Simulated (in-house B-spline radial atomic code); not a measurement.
# Ionising Pu LXIII (Pu62+) with different functionals

Computed with a B-spline radial code for spherical atoms: scalar-relativistic (spin-free X2C) Hamiltonian, Fermi nucleus of rms radius 5.8948 fm, spin-polarised at highest spin, spherical fractional occupations for the functionals. The ionisation energy is the difference of two self-consistent energies, [Ar] 3d10 4s2 4p2 → [Ar] 3d10 4s2 4p1, without Breit or QED terms; ε is the level of the shell that loses the electron (its least bound occupied spin orbital). There is no spin-orbit coupling in this Hamiltonian.

Hybrids are left out here: with spherical fractional occupations of an open shell their exact exchange keeps a self-interaction that integer-occupation calculations don't have.

```csv
method,rung,ΔSCF (eV),-ε(4p) (eV)
LDA exchange-only,LDA,4261.8,4223.3
PBE,GGA,4264.0,4225.8
TPSS,meta-GGA,4264.0,4226.1
r2SCAN,meta-GGA,4264.6,4227.5
```

Among the functionals, which spreads more, the ΔSCF values or the orbital energies?

The orbital energies: ΔSCF values span about 2.8 eV and the orbital energies 4.3 eV.

How do they compare with the NIST value?

NIST lists 4496 eV ± 15 (tabulated theory, ground level to ground level). Errors run from -234.2 to -231.4 eV. The correlated functionals all miss on the same side by more than they spread, so the cause is common to them (spin-orbit coupling, Breit-QED terms, multiplet and fine-structure energies, or a listed next ion that isn't the cheapest removal here) and closeness doesn't rank the functionals.

Timing: 4 timed runs behind this took 0.15 to 0.42 s of wall time each, on one thread (processor not recorded).
